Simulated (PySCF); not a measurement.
Job file and geometry (Å, from PBE0-D3(BJ)/def2-SVP) of an NMR shielding run on SMILES [SiH2]1N(C2CC2)CCN1, C5H12N2Si, GIAO PBE0/pcSseg-1 NMR shielding, non-relativistic, gas phase in PySCF; density fitting, a coarse starting grid and PySCF grid level 2 are the driver's defaults:

```
$ OMP_NUM_THREADS=1 python probes_run.py task.json out

{"job": {"kind": "nmr", "xc": "PBE0", "basis": "pcSseg-1"}, "charge": 0, "multiplicity": 1}
C     -2.237758    -0.226181    -0.902510
C     -0.743612    -0.333776    -1.207366
N     -0.047879    -0.313116     0.066784
C      1.323071    -0.672791     0.081927
C      2.269484     0.025308     1.009015
C      2.365247     0.267553    -0.469239
Si    -0.983904     0.499070     1.285536
N     -2.356937     0.670375     0.236040
H     -2.642129    -1.238534    -0.694510
H     -2.777502     0.165252    -1.781754
H     -0.529405    -1.268780    -1.755007
H     -0.421916     0.504428    -1.859874
H      1.521181    -1.742997    -0.082343
H      3.043523    -0.572365     1.496678
H      1.877453     0.837522     1.628593
H      2.006963     1.230855    -0.842121
H      3.215866    -0.148830    -1.015510
H     -0.459389     1.824135     1.754936
H     -1.172079    -0.324668     2.527504
H     -3.299717     0.850024     0.556557
```

Question: What does the program print?

Answer: 
```
coarse grid: 16624 points
cycle   1  E = -596.1101582373  dE =  1.103e+00  |g| = 4.817e-01  |ddm| = 4.021e+00
cycle   2  E = -596.0778638290  dE =  3.229e-02  |g| = 6.258e-01  |ddm| = 1.057e+00
cycle   3  E = -596.1656245048  dE = -8.776e-02  |g| = 6.227e-02  |ddm| = 6.515e-01
cycle   4  E = -596.1662245867  dE = -6.001e-04  |g| = 3.144e-02  |ddm| = 7.756e-02
cycle   5  E = -596.1664468564  dE = -2.223e-04  |g| = 6.220e-03  |ddm| = 3.096e-02
cycle   6  E = -596.1664539671  dE = -7.111e-06  |g| = 2.299e-03  |ddm| = 7.014e-03
final grid: 154416 points
cycle   7  E = -596.2099268934  dE = -4.027e-05  |g| = 9.178e-03  |ddm| = 3.363e-02
cycle   8  E = -596.2099136870  dE =  1.321e-05  |g| = 1.206e-02  |ddm| = 1.848e-02
cycle   9  E = -596.2099471064  dE = -3.342e-05  |g| = 9.331e-04  |ddm| = 1.044e-02
cycle  10  E = -596.2099472820  dE = -1.756e-07  |g| = 2.659e-04  |ddm| = 9.390e-04
cycle  11  E = -596.2099472974  dE = -1.541e-08  |g| = 4.400e-05  |ddm| = 2.866e-04
cycle  12  E = -596.2099472977  dE = -2.774e-10  |g| = 2.578e-05  |ddm| = 6.933e-05
converged SCF energy = -596.2099472977

GIAO shielding tensors (ppm)
atom      isotropic    diamagn.    paramagn.     s11        s22        s33       span
  0 C      136.968     244.954    -107.985    117.510    133.703    159.691     42.181
  1 C      133.560     242.921    -109.362    111.300    128.245    161.134     49.833
  2 N      230.633     328.216     -97.583    167.462    233.271    291.164    123.702
  3 C      155.080     239.532     -84.452    122.032    130.880    212.326     90.294
  4 C      175.377     255.164     -79.786    147.164    170.022    208.946     61.782
  5 C      178.103     254.026     -75.924    143.979    173.188    217.142     73.163
  6 Si     383.621     880.961    -497.340    349.339    369.580    431.944     82.606
  7 N      246.169     323.266     -77.097    195.086    236.160    307.261    112.175
  8 H       27.998      29.343      -1.345     22.822     26.337     34.836     12.014
  9 H       28.142      27.979       0.162     23.531     26.112     34.782     11.251
 10 H       28.712      29.964      -1.252     24.687     27.212     34.238      9.551
 11 H       28.297      30.590      -2.292     22.849     27.584     34.459     11.609
 12 H       29.026      29.790      -0.764     21.286     27.696     38.096     16.810
 13 H       30.643      29.879       0.763     24.895     26.018     41.015     16.120
 14 H       30.667      32.054      -1.387     24.817     29.099     38.086     13.268
 15 H       30.956      31.617      -0.661     25.859     28.748     38.262     12.403
 16 H       31.002      30.097       0.905     25.322     26.172     41.512     16.190
 17 H       26.292      30.182      -3.890     22.621     24.810     31.445      8.824
 18 H       26.058      29.800      -3.742     22.824     23.514     31.836      9.012
 19 H       31.590      30.404       1.186     22.410     27.826     44.532     22.122
```

Question: Turn these shieldings into chemical shifts. References, each an isolated molecule treated in the same way: 13C (σref 184.41), 29Si (σref 351.99), 1H (σref 31.27) vs TMS; 15N (σref 265.67) against NH3.

Answer: Averaging equivalent atoms: C 1: 50.8; C 0: 47.4; C 3: 29.3; C 4/5: 7.7; N 2: 35.0; N 7: 19.5; Si 6: -31.6; H 17/18: 5.09; H 8/9: 3.20; H 10/11: 2.76; H 12: 2.24; H 14/15: 0.46; H 13/16: 0.44; H 19: -0.32 ppm. Experimental scales use liquid or dissolved standards, which lie at an offset from isolated NH3 (liquid NH3: subtract about 20 ppm).

Size and cost of the density-fitted run: 203 basis functions, 94 s wall time on 1 thread of an Intel Xeon, shared host; peak memory 0.92 GiB.
